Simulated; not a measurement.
Q: The meitnerium ion Mt4+, [Rn] 5f14 6d5. Calculated with a radial shooting solver on a logarithmic mesh with Libxc functionals: non-relativistic Kohn-Sham, exchange-only LDA, spin-polarised, spherical densities, point nucleus. Every spin shell is full or empty, so the densities are truly spherical. Functionals are evaluated on that one density, not self-consistently. Rank these exchange functionals by their error against the exact value of the orbitals, and give that value: LDA, B88, PBEsol, RPBE, PW91, PW86, OPTX, AM05, G96, APBE, TPSS, revTPSS, Tao-Mo, TASK.

A: Exact: -568.525 hartree. From best to worst, with 100 (|E| - |E exact|)/|E exact| (equal figures are ties): PW91 +0.01, B88 +0.03, APBE +0.16, RPBE -0.26, G96 +0.46, PW86 -0.51, TPSS -0.52, Tao-Mo -0.84, revTPSS -0.90, PBEsol -1.60, TASK -1.61, OPTX +2.23, AM05 -3.17, LDA -3.32.

The run behind this needed 0.32 s of wall time on one thread (processor not recorded).
